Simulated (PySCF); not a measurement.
Intended: H4OSiZn (SMILES [OH][Zn][SiH3]), singlet, geometry from GFN2-xTB (such geometries of metal compounds can be far from the true shape), PySCF with CASSCF(6,5)/6-31G.

Input for PySCF:
```python
from pyscf import gto, scf, mcscf
import numpy

mol = gto.M(
    atom='''
Zn   -0.092828    0.202553   -0.510995
O    -0.284957    1.919481   -0.608719
H    -0.440160    2.673570   -1.167745
Si    0.306201   -1.351812    1.180769
H     0.363329   -2.749292    0.741205
H    -0.726040   -1.318204    2.224852
H     1.580553   -1.113134    1.870509
''',
    basis='6-31g',
    charge=0,
    spin=0,
    verbose=4,
)

mf = scf.RHF(mol)
mf.kernel()
mc = mcscf.CASSCF(mf, 5, 7)
mc.fix_spin_(ss=0.0)
mc.kernel()
occ = numpy.linalg.eigvalsh(mc.fcisolver.make_rdm1(mc.ci, mc.ncas, mc.nelecas))[::-1]
ss = mc.fcisolver.spin_square(mc.ci, mc.ncas, mc.nelecas)[0]
print('natural occupations', occ.round(4), ' <S^2>', round(ss, 4))
```

Output, abridged:

```
initial guess = minao
damping factor = 0
level_shift factor = 0
DIIS = <class 'pyscf.scf.diis.CDIIS'>
diis_start_cycle = 1
diis_space = 8
diis_damp = 0
SCF conv_tol = 1e-09
SCF conv_tol_grad = None
SCF max_cycles = 50
direct_scf = True
direct_scf_tol = 1e-13
Set gradient conv threshold to 3.16228e-05
Initial guess from minao.
init E= -2143.07903003106
  HOMO = -0.325322244339968  LUMO = -0.0174607264018305  gap/eV = 8.37734
cycle= 1 E= -2143.42668496126  delta_E= -0.348  |g|= 0.613  |ddm|=  2.1
  HOMO = -0.284862219398192  LUMO = 0.0336382239393318  gap/eV = 8.66684
cycle= 2 E= -2143.48570715777  delta_E= -0.059  |g|= 0.459  |ddm|= 0.847
  HOMO = -0.374954474329978  LUMO = 0.0335879561500971  gap/eV = 11.11701
cycle= 3 E= -2143.52719247758  delta_E= -0.0415  |g|= 0.0403  |ddm|= 0.313
  HOMO = -0.369733026260341  LUMO = 0.03644183084764  gap/eV = 11.05258
cycle= 4 E= -2143.52828564072  delta_E= -0.00109  |g|= 0.00947  |ddm|= 0.108
  HOMO = -0.372484813615356  LUMO = 0.0358987907530235  gap/eV = 11.11268
cycle= 5 E= -2143.52835227036  delta_E= -6.66e-05  |g|= 0.00505  |ddm|= 0.0242
  HOMO = -0.372652586382866  LUMO = 0.035715568981062  gap/eV = 11.11226
cycle= 6 E= -2143.52836161776  delta_E= -9.35e-06  |g|= 0.00153  |ddm|= 0.0083
  HOMO = -0.372403079356413  LUMO = 0.035692572912859  gap/eV = 11.10485
cycle= 7 E= -2143.52836357182  delta_E= -1.95e-06  |g|= 0.000376  |ddm|= 0.00492
  HOMO = -0.372443397304042  LUMO = 0.0356762007145917  gap/eV = 11.10550
cycle= 8 E= -2143.5283637207  delta_E= -1.49e-07  |g|= 8.53e-05  |ddm|= 0.00138
  HOMO = -0.372434970202945  LUMO = 0.0356832798324853  gap/eV = 11.10546
cycle= 9 E= -2143.52836372835  delta_E= -7.64e-09  |g|= 1.91e-05  |ddm|= 0.000262
  HOMO = -0.372434937150171  LUMO = 0.0356837737596223  gap/eV = 11.10548
cycle= 10 E= -2143.52836372874  delta_E= -3.95e-10  |g|= 4.06e-06  |ddm|= 6.05e-05
  HOMO = -0.372435027686628  LUMO = 0.0356840104307086  gap/eV = 11.10548
Extra cycle  E= -2143.52836372874  delta_E= -3.64e-12  |g|= 2e-06  |ddm|= 7.98e-06
converged SCF energy = -2143.52836372874
Traceback (most recent call last):
  File "input.py", line 24, in <module>
  File "site-packages/pyscf/mcscf/mc1step.py", line 870, in kernel
  File "site-packages/pyscf/mcscf/casci.py", line 875, in check_sanity
  File "site-packages/pyscf/mcscf/casci.py", line 825, in ncore
AssertionError
```

**Question.** Diagnose this run.

**Answer.** The active electrons leave an odd number for the core. The run stops with an error: `AssertionError`. Mend: 6 active electrons.
```diff
 mf.kernel()
-mc = mcscf.CASSCF(mf, 5, 7)
+mc = mcscf.CASSCF(mf, 5, 6)
 mc.fix_spin_(ss=0.0)
```
The mended run converges to -2143.57776 Eh.
